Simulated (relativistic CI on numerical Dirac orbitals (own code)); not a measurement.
**Forbidden transitions in Bk⁴⁰⁺**

Method of calculation: Dirac-Coulomb-Breit CI, KLI orbitals optimised for each configuration, QED by a radiative potential, unscaled Slater integrals (own radial code, finite nucleus).

CI space (outside the closed core [Ar] 3d10): 4s²4p⁶4d¹⁰4f¹¹, 4s²4p⁶4d⁹4f¹², 4s²4p⁶4d¹⁰4f¹⁰5s, 4s²4p⁶4d⁸4f¹³, 4s²4p⁶4d¹⁰4f⁹5s², 4s²4p⁶4d¹⁰4f¹⁰5p, 4s²4p⁵4d¹⁰4f¹², 4s²4p⁶4d¹⁰4f¹⁰5d, 4s4p⁶4d¹⁰4f¹², 4s²4p⁴4d¹⁰4f¹³, 4s²4p⁵4d⁹4f¹³, 4p⁶4d¹⁰4f¹³, 4s4p⁶4d⁹4f¹³, 4s4p⁶4d¹⁰4f¹¹5s, 4s4p⁵4d¹⁰4f¹³, 4p⁶4d¹⁰4f¹²5s. Levels of other configurations are missing.

```
λ vac (Å)                       Lower                        Upper  Type   A (s⁻¹)        gf  Branching (%)
   553.04  4s²4p⁶4d¹⁰4f¹¹ ⁴I°15/2 [1]  4s²4p⁶4d¹⁰4f¹¹ ²K°15/2 [12]    M1  3.19e+04  2.34e-05           98.3
   573.14  4s²4p⁶4d¹⁰4f¹¹ ²H°11/2 [3]  4s²4p⁶4d¹⁰4f¹¹ ²I°11/2 [17]    M1  1.66e+04  9.83e-06           88.9
   667.54   4s²4p⁶4d¹⁰4f¹¹ ²P°3/2 [4]   4s²4p⁶4d¹⁰4f¹¹ ²P°1/2 [15]    M1  2.81e+04  3.76e-06           99.9
   683.99   4s²4p⁶4d¹⁰4f¹¹ ²H°9/2 [8]   4s²4p⁶4d¹⁰4f¹¹ ²G°7/2 [25]    M1  9.42e+03  5.29e-06           29.6
   692.06  4s²4p⁶4d¹⁰4f¹¹ ⁴I°13/2 [6]  4s²4p⁶4d¹⁰4f¹¹ ⁴I°11/2 [22]    M1  9.55e+04  8.23e-05           88.5
   705.19  4s²4p⁶4d¹⁰4f¹¹ ²H°11/2 [3]   4s²4p⁶4d¹⁰4f¹¹ ⁴G°9/2 [13]    M1  3.88e+04  2.89e-05           85.6
   709.78   4s²4p⁶4d¹⁰4f¹¹ ²P°3/2 [4]   4s²4p⁶4d¹⁰4f¹¹ ²D°5/2 [14]    M1  1.81e+04  8.18e-06           90.3
   748.92   4s²4p⁶4d¹⁰4f¹¹ ²G°9/2 [2]   4s²4p⁶4d¹⁰4f¹¹ ⁴F°7/2 [10]    M1  4.54e+04  3.06e-05           97.4
   753.41   4s²4p⁶4d¹⁰4f¹¹ ²H°9/2 [8]   4s²4p⁶4d¹⁰4f¹¹ ⁴I°9/2 [24]    M1  3.85e+04  3.27e-05           56.3
   768.82   4s²4p⁶4d¹⁰4f¹¹ ²G°9/2 [2]   4s²4p⁶4d¹⁰4f¹¹ ⁴G°11/2 [9]    M1  6.06e+03  6.45e-06           29.6
   781.38   4s²4p⁶4d¹⁰4f¹¹ ²D°5/2 [5]   4s²4p⁶4d¹⁰4f¹¹ ⁴D°7/2 [19]    M1  1.44e+04  1.06e-05           59.2
   804.02   4s²4p⁶4d¹⁰4f¹¹ ²D°5/2 [5]   4s²4p⁶4d¹⁰4f¹¹ ⁴D°3/2 [18]    M1  4.09e+04  1.59e-05           95.2
   815.87  4s²4p⁶4d¹⁰4f¹¹ ⁴I°15/2 [1]   4s²4p⁶4d¹⁰4f¹¹ ⁴I°13/2 [6]    M1  5.91e+04  8.26e-05           97.7
   817.63  4s²4p⁶4d¹⁰4f¹¹ ⁴G°11/2 [9]   4s²4p⁶4d¹⁰4f¹¹ ⁴I°9/2 [24]    M1  2.82e+04  2.83e-05           41.2
   835.82   4s²4p⁶4d¹⁰4f¹¹ ²G°9/2 [2]    4s²4p⁶4d¹⁰4f¹¹ ²H°9/2 [8]    M1  2.71e+04  2.83e-05           70.5
   865.05  4s²4p⁶4d¹⁰4f¹¹ ²H°11/2 [3]   4s²4p⁶4d¹⁰4f¹¹ ⁴G°11/2 [9]    M1  1.29e+04  1.73e-05           62.7
   866.77   4s²4p⁶4d¹⁰4f¹¹ ²P°3/2 [4]   4s²4p⁶4d¹⁰4f¹¹ ⁴S°3/2 [11]    M1  3.36e+04  1.52e-05           94.7
   950.80  4s²4p⁶4d¹⁰4f¹¹ ²H°11/2 [3]    4s²4p⁶4d¹⁰4f¹¹ ²H°9/2 [8]    M1  1.13e+04  1.53e-05           29.5
   958.41   4s²4p⁶4d¹⁰4f¹¹ ²F°7/2 [7]   4s²4p⁶4d¹⁰4f¹¹ ⁴G°5/2 [21]    M1  2.63e+04  2.17e-05           72.6
   1010.7  4s²4p⁶4d¹⁰4f¹¹ ⁴G°11/2 [9]  4s²4p⁶4d¹⁰4f¹¹ ⁴I°11/2 [22]    M1  7.16e+03  1.32e-05            6.6
```

Terms are leading LS components. Brackets give the number of a level in order of energy, since labels repeat. The list gives strong lines, with weight on those to low levels, among the lowest 200 of 2710 levels, so that lines to higher ones, which can be the strongest, are missing. Levels whose partners in the same complex of configurations lie outside the list can be far off, and so can their lines. Rates are taken at the computed energies, electric ones in the length gauge.

At this charge energies of transitions that change n are usually good to better than 1 %, and those within a shell (Δn = 0) to a few per cent. Terms inside the open d or f shell come out 10 to 20 % too wide with unscaled integrals.

LS names give the leading component of a level, which can be under half, so a name can repeat, a term be missing and a line seem to break the LS rules.

Time and hardware: the run behind this took 1.6 s of wall time on one thread (processor not recorded).
